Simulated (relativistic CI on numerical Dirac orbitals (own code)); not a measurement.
Energy levels of Mc CXIV

Method of calculation: Dirac-Coulomb-Breit CI, KLI orbitals optimised for each configuration, model QED (radiative potential, 1s self-energy scaled to tabulated hydrogen-like ionisation energies up to Z = 110 and extrapolated), unscaled Slater integrals (own radial code, finite nucleus).

Configurations in the expansion: 1s2, 1s.2s, 1s.2p, 1s.3s, 1s.3p, 1s.3d, 1s.4s, 1s.4p, 1s.4d, 1s.4f, 1s.5s, 1s.5p, 1s.5d, 1s.5f, 1s.5g, 1s.6s, 1s.6p, 1s.6d, 2s2. Levels of other configurations are missing.

```csv
No.,Configuration,Term,J,E (eV),%,Next component (%),Lifetime (s),jj configuration (%)
1,1s2,1S,0,0,100,,,closed (100)
2,1s.2p,3P°,1,165930,67,33 1P°,1.33e-17,1s 2p1/2 (100)
3,1s.2s,3S,1,166016,100,,5.79e-16,1s 2s (100)
4,1s.2p,3P°,0,166263,100,,,1s 2p1/2 (100)
5,1s.2s,1S,0,166551,100,,,1s 2s (100)
6,1s.2p,3P°,2,180149,100,,3.61e-16,1s 2p3/2 (100)
7,1s.2p,1P°,1,180227,67,33 3P°,9.09e-18,1s 2p3/2 (100)
8,1s.3p,3P°,1,201322,67,33 1P°,4.76e-17,1s 3p1/2 (100)
9,1s.3s,3S,1,201361,100,,2.39e-16,1s 3s (100)
10,1s.3p,3P°,0,201402,100,,1.35e-16,1s 3p1/2 (100)
11,1s.3s,1S,0,201498,100,,2.91e-16,1s 3s (100)
12,1s.3p,3P°,2,205557,100,,4.28e-16,1s 3p3/2 (100)
13,1s.3d,3D,2,205557,60,40 1D,6.78e-17,1s 3d3/2 (100)
14,1s.3d,3D,1,205573,100,,7.16e-17,1s 3d3/2 (100)
15,1s.3p,1P°,1,205583,67,33 3P°,2.83e-17,1s 3p3/2 (100)
16,1s.3d,3D,3,206419,100,,9.18e-17,1s 3d5/2 (100)
17,1s.3d,1D,2,206428,60,40 3D,8.64e-17,1s 3d5/2 (100)
18,1s.4p,3P°,1,213006,67,33 1P°,1.15e-16,1s 4p1/2 (100)
19,1s.4s,3S,1,213023,100,,4.10e-16,1s 4s (100)
20,1s.4p,3P°,0,213037,100,,2.47e-16,1s 4p1/2 (100)
21,1s.4s,1S,0,213077,100,,4.72e-16,1s 4s (100)
22,1s.4p,3P°,2,214748,100,,6.94e-16,1s 4p3/2 (100)
23,1s.4d,3D,2,214748,60,40 1D,1.51e-16,1s 4d3/2 (100)
24,1s.4d,3D,1,214755,100,,1.61e-16,1s 4d3/2 (100)
25,1s.4p,1P°,1,214759,67,33 3P°,6.52e-17,1s 4p3/2 (100)
26,1s.4f,3F°,3,215117,57,43 1F°,3.75e-16,1s 4f5/2 (100)
27,1s.4d,3D,3,215118,100,,2.10e-16,1s 4d5/2 (100)
28,1s.4f,3F°,2,215120,100,,3.76e-16,1s 4f5/2 (100)
29,1s.4d,1D,2,215121,60,40 3D,1.94e-16,1s 4d5/2 (100)
30,1s.4f,3F°,4,215286,100,,4.10e-16,1s 4f7/2 (100)
31,1s.4f,1F°,3,215288,57,43 3F°,4.10e-16,1s 4f7/2 (100)
32,1s.5p,3P°,1,218139,67,33 1P°,2.27e-16,1s 5p1/2 (100)
33,1s.5s,3S,1,218148,100,,7.11e-16,1s 5s (100)
34,1s.5p,3P°,0,218154,100,,4.39e-16,1s 5p1/2 (100)
35,1s.5s,1S,0,218174,100,,8.00e-16,1s 5s (100)
36,1s.5p,3P°,2,219010,100,,1.14e-15,1s 5p3/2 (100)
37,1s.5d,3D,2,219011,60,40 1D,2.87e-16,1s 5d3/2 (100)
38,1s.5d,3D,1,219014,100,,3.08e-16,1s 5d3/2 (100)
39,1s.5p,1P°,1,219016,67,33 3P°,1.26e-16,1s 5p3/2 (100)
40,1s.5f,3F°,3,219200,57,43 1F°,7.08e-16,1s 5f5/2 (100)
41,1s.5d,3D,3,219200,100,,4.01e-16,1s 5d5/2 (100)
42,1s.5f,3F°,2,219201,100,,7.08e-16,1s 5f5/2 (100)
43,1s.5d,1D,2,219202,60,40 3D,3.67e-16,1s 5d5/2 (100)
44,1s.5g,3G,4,219287,55,45 1G,1.30e-15,1s 5g7/2 (100)
45,1s.5f,3F°,4,219287,100,,7.76e-16,1s 5f7/2 (100)
```

Energies count from the lowest computed level; ° marks odd parity; lifetimes are radiative, by E1, M1, E2, M2 decay to levels of this space only; some are left blank where a channel outside the calculation adds to the decay or the decay crosses a small, uncertain gap. Filled j subshells are mostly left out of the jj labels.

The mean weight of the leading LS term, summed over parents, in these 45 levels is 85 %, and that of the leading jj configuration (from the same eigenvectors) 100 %, so jj coupling describes them better and the LS labels are nominal.

At this charge energies of transitions that change n are usually good to better than 1 %, and those within a shell (Δn = 0) to a few per cent.

LS names give the leading component of a level, which can be under half, so a name can repeat, a term be missing and a line seem to break the LS rules.

A run of the calculation behind this took 1.7 s on one thread (processor not recorded).
